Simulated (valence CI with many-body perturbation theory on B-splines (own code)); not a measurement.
E1 line list for Rf38+

Method: valence CI with perturbative core correlation (CI+MBPT): six valence electrons over a frozen Dirac-Fock core [Kr] 4d10 4f14, radial functions for each j: 9 s, 9 p, 8 d, 6 f, 3 g, 1 h, with the one-electron correlation potential Σ1, the two-electron term Σ2, the three-electron term Σ3, Breit, model QED; selected CI, second order for the rest, scaled by the run's own slope (own B-spline code, finite nucleus).

No measured spectrum was set against this ion. As an estimate, large intervals hold to a few tenths of a per cent, small ones and those within an open d or f shell to about a per cent. Among the levels kept, up to 340 cm⁻¹ of a level comes from second order outside the variational space, and about a tenth of that is noise between levels of different J, which matters for small intervals. The list stops below the first excitations out of the core. The start configuration was taken from a lighter ion of the sequence.

Lines 1 to 26 of 26 in falling wavelength, among levels below 2294500 cm⁻¹, chosen from the strongest by gf and those to the six lowest levels. Wavelengths and rates use the calculated energies. Electric multipoles are in the length gauge, E1 and E2 with the static RPA response of the core. Weak lines are less certain than strong ones. Lines between different terms over intervals too small for the method are left out, as are lines whose strength nearly cancels. The highest levels of a list are the least certain.

Levels are named by their leading jj configuration (3d3/2^4 stands for four electrons in 3d with j = 3/2), which in mixed levels can hold well under half, so a name can repeat and another be missing.

| λ vac (nm) | Upper | Lower | A (s⁻¹) | S (a.u.) with core polarisation | S without |
| --- | --- | --- | --- | --- | --- |
| 96.09 | (5s^2 5p1/2 5p3/2^3) J=1 | (5s^2 5p1/2^2 5p3/2 5d3/2) J=1 | 8.56e+03 | 1.12e-05 | 1.51e-05 |
| 95.95 | (5s^2 5p1/2^2 5p3/2 5d5/2) J=2 | (5s^2 5p1/2 5p3/2^3) J=2 | 1.89e+05 | 4.11e-04 | 4.91e-04 |
| 90.97 | (5s^2 5p1/2 5p3/2^3) J=1 | (5s^2 5p1/2^2 5p3/2 5d3/2) J=0 | 3.60e+04 | 4.01e-05 | 4.55e-05 |
| 79.15 | (5s^2 5p1/2 5p3/2^3) J=1 | (5s^2 5p1/2^2 5p3/2 5d3/2) J=2 | 4.30e+04 | 3.15e-05 | 3.68e-05 |
| 78.33 | (5s^2 5p1/2 5p3/2^3) J=2 | (5s^2 5p1/2^2 5p3/2 5d3/2) J=3 | 4.31e+04 | 5.11e-05 | 5.65e-05 |
| 76.87 | (5s^2 5p1/2 5p3/2^3) J=2 | (5s^2 5p1/2^2 5p3/2 5d3/2) J=1 | 2.90e+05 | 3.25e-04 | 3.88e-04 |
| 76.78 | (5s^2 5p1/2^2 5p3/2 5d5/2) J=2 | (5s^2 5p1/2 5p3/2^3) J=1 | 2.05e+05 | 2.29e-04 | 2.76e-04 |
| 65.63 | (5s^2 5p1/2 5p3/2^3) J=2 | (5s^2 5p1/2^2 5p3/2 5d3/2) J=2 | 9.56e+04 | 6.67e-05 | 8.21e-05 |
| 59.80 | (5s^2 5p1/2^2 5p3/2 5d5/2) J=3 | (5s^2 5p1/2 5p3/2^3) J=2 | 1.31e+04 | 9.66e-06 | 1.15e-05 |
| 52.68 | (5s^2 5p1/2^2 5p3/2 5d5/2) J=1 | (5s^2 5p1/2 5p3/2^3) J=2 | 7.48e+05 | 1.62e-04 | 1.92e-04 |
| 46.33 | (5s^2 5p1/2^2 5p3/2 5d5/2) J=1 | (5s^2 5p1/2 5p3/2^3) J=1 | 5.68e+01 | 8.37e-09 | 3.35e-08 |
| 13.33 | (5s 5p1/2^2 5p3/2^3) J=2 | (5s^2 5p1/2 5p3/2^3) J=2 | 1.39e+10 | 8.13e-02 | 9.55e-02 |
| 12.89 | (5s 5p1/2^2 5p3/2^3) J=2 | (5s^2 5p1/2 5p3/2^3) J=1 | 1.71e+10 | 9.03e-02 | 1.06e-01 |
| 12.11 | (5s 5p1/2^2 5p3/2^3) J=1 | (5s^2 5p1/2 5p3/2^3) J=2 | 4.37e+10 | 1.15e-01 | 1.34e-01 |
| 11.74 | (5s 5p1/2^2 5p3/2^3) J=1 | (5s^2 5p1/2 5p3/2^3) J=1 | 8.61e+09 | 2.06e-02 | 2.41e-02 |
| 9.034 | (5s^2 5p1/2^2 5p3/2 5d3/2) J=1 | (5s^2 5p1/2^2 5p3/2^2) J=0 | 1.47e+10 | 1.60e-02 | 1.80e-02 |
| 8.773 | (5s^2 5p1/2^2 5p3/2 5d3/2) J=2 | (5s^2 5p1/2^2 5p3/2^2) J=2 | 2.36e+10 | 3.93e-02 | 4.43e-02 |
| 8.604 | (5s^2 5p1/2^2 5p3/2 5d3/2) J=1 | (5s^2 5p1/2^2 5p3/2^2) J=2 | 4.43e+10 | 4.18e-02 | 4.70e-02 |
| 8.586 | (5s^2 5p1/2^2 5p3/2 5d3/2) J=3 | (5s^2 5p1/2^2 5p3/2^2) J=2 | 3.23e+09 | 7.06e-03 | 8.01e-03 |
| 7.161 | (5s^2 5p1/2^2 5p3/2 5d5/2) J=2 | (5s^2 5p1/2^2 5p3/2^2) J=2 | 3.06e+11 | 2.77e-01 | 3.11e-01 |
| 7.009 | (5s^2 5p1/2^2 5p3/2 5d5/2) J=1 | (5s^2 5p1/2^2 5p3/2^2) J=0 | 5.14e+11 | 2.62e-01 | 2.94e-01 |
| 6.852 | (5s^2 5p1/2^2 5p3/2 5d5/2) J=3 | (5s^2 5p1/2^2 5p3/2^2) J=2 | 9.55e+11 | 1.06e+00 | 1.19e+00 |
| 6.747 | (5s^2 5p1/2^2 5p3/2 5d5/2) J=1 | (5s^2 5p1/2^2 5p3/2^2) J=2 | 6.62e+10 | 3.01e-02 | 3.41e-02 |
| 4.896 | (5s 5p1/2^2 5p3/2^3) J=2 | (5s^2 5p1/2^2 5p3/2^2) J=2 | 9.43e+11 | 2.73e-01 | 3.13e-01 |
| 4.847 | (5s 5p1/2^2 5p3/2^3) J=1 | (5s^2 5p1/2^2 5p3/2^2) J=0 | 6.14e+11 | 1.04e-01 | 1.18e-01 |
| 4.721 | (5s 5p1/2^2 5p3/2^3) J=1 | (5s^2 5p1/2^2 5p3/2^2) J=2 | 1.27e+12 | 1.98e-01 | 2.27e-01 |

Cost: the run behind this needed 8.8 min (wall time) on one thread of Intel Xeon at 2.3 GHz. The host was shared with other jobs.
